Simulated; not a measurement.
Program: an electronic-structure code. Geometries: PBE0-D4/def2-TZVP. ΔE: electronic, gas phase. CCSD(T)/CBS is the MP2 limit (def2-TZVPP, def2-QZVPP) plus CCSD(T) − MP2 in def2-TZVPP, frozen cores. Functionals use def2-TZVPP. B3LYP here is the variant with VWN-RPA as its local correlation; programs differ in this. Elements past krypton have def2 core potentials. For Nb, Sb outer-core shells are correlated without core-valence functions, which leaves a few kJ/mol of doubt a bond. Each species was taken in one conformer, which may not be the lowest.

`[CH3][Sb]([CH3])[SiH3]` + `[NH]=[Nb]([F])([F])[F]` → `C[N]=[Nb]([F])([F])[F]` + `[CH3][SbH][SiH3]`  (substitution at a C–Sb bond)

Problem. Is it downhill or uphill in electronic energy at CCSD(T)/CBS, and by how much? (Estimate.)

Solution. Computed: Uphill: ΔE = +29.7 kJ/mol.

Problem. What do these levels give: PBE0, B3LYP, r2SCAN0, CCSD/def2-SVP, HF/def2-TZVPP, CCSD(T)/def2-TZVPP? (Best estimate.)

Solution. The calculation gave: PBE0 18.1, B3LYP 16.1, r2SCAN0 21.6, CCSD/def2-SVP 2.9, HF/def2-TZVPP 15.4, CCSD(T)/def2-TZVPP 25.4 kJ/mol.

Largest T1 diagnostic among the species: 0.021, so the coupled-cluster value is less sure than usual.

The D4 term adds +5.0 kJ/mol with B3LYP and +2.7 kJ/mol with PBE0; it sums over pairs of atoms, weighted by their polarisabilities, and B3LYP, whose exchange is more repulsive, gets the larger term. Leaving LDA and LC-ωPBE aside and taking each functional with its dispersion term where it has one, the values, not all of them listed here, spread over 8.9 kJ/mol, from B2PLYP to ωB97M-V. LDA lies −4.3 kJ/mol from PBE without D4.

Wall times of runs on species here (6 to 13 atoms): LC-wPBE/def2-TZVPP single point (3 runs), 1.9 to 7 s each on 2 to 4 threads; CCSD(T)/def2-QZVPP single point, 17 s on one NVIDIA H100 GPU, with 2 threads; PBE0-D4/def2-TZVP relaxation (4 runs), 19 to 59 s each on 2 to 4 threads; PBE0-D4/def2-TZVP vibrational analysis (3 runs), 87 s to 6.4 min each on 4 threads. They ran on Arm Neoverse V2 or Intel Xeon at 2.5 GHz (where recorded). Some hosts and some GPUs were shared with other jobs. The program was a development build.
